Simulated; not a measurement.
Reactions of F₃HSZr (`[F][Zr]([F])([F])[SH]`).

Computed with an electronic-structure code on PBE0-D4/def2-TZVP structures; ΔE is electronic, products minus reactants. CCSD(T)/CBS is the MP2 limit (def2-TZVPP, def2-QZVPP) plus CCSD(T) − MP2 in def2-TZVPP, frozen cores. This one scheme is used for every species. def2 core potentials past Kr. For I, Se, Zr outer-core shells are correlated without core-valence functions, which leaves a few kJ/mol of doubt a bond. Scalar relativity is left out up to krypton. One conformer a species, not always the lowest.

Problem. Order these by ΔE at CCSD(T)/CBS, lowest first. (An estimate is asked.)
A. `[F][Zr]([F])([F])[SH]` + H₂O → `[OH][Zr]([F])([F])[F]` + H₂S
B. `[F][Zr]([F])([F])[SH]` + H₂S → `[F][Zr]([F])([SH])[SH]` + H–F
C. `[F][Zr]([F])([F])[SH]` + acetylene → `C#[C][Zr]([F])([F])[F]` + H₂S
D. `[F][Zr]([F])([F])[SH]` + NH₃ → `[NH2][Zr]([F])([F])[F]` + H₂S
E. `[F][Zr]([F])([F])[SH]` + H₂Se → `[F][Zr]([F])([F])[SeH]` + H₂S
F. `[F][Zr]([F])([F])[SH]` + HI → `[F][Zr]([F])([F])[I]` + H₂S
G. `[F][Zr]([F])([F])[SH]` + H₂O → `[OH][Zr]([F])([F])[SH]` + H–F

Solution. F (-14.4 kcal/mol), A (-10.6 kcal/mol), E (-2.1 kcal/mol), D (+6.2 kcal/mol), G (+9.1 kcal/mol), C (+14.5 kcal/mol), B (+18.7 kcal/mol).

Largest T1 diagnostic: 0.018, for `[F][Zr]([F])([SH])[SH]`.

Wall-clock times of runs on species here (2 to 7 atoms): PBE0-D4/def2-TZVPP single point (15 runs), 0.15 to 3.5 s each; PBE0-D4/def2-TZVP vibrational analysis (15 runs), 0.8 s to 1.7 min each. They ran on 2 to 4 threads of various AMD EPYC, Arm Neoverse and Intel Xeon processors (where recorded). Some hosts were shared with other jobs. The program was a development build.
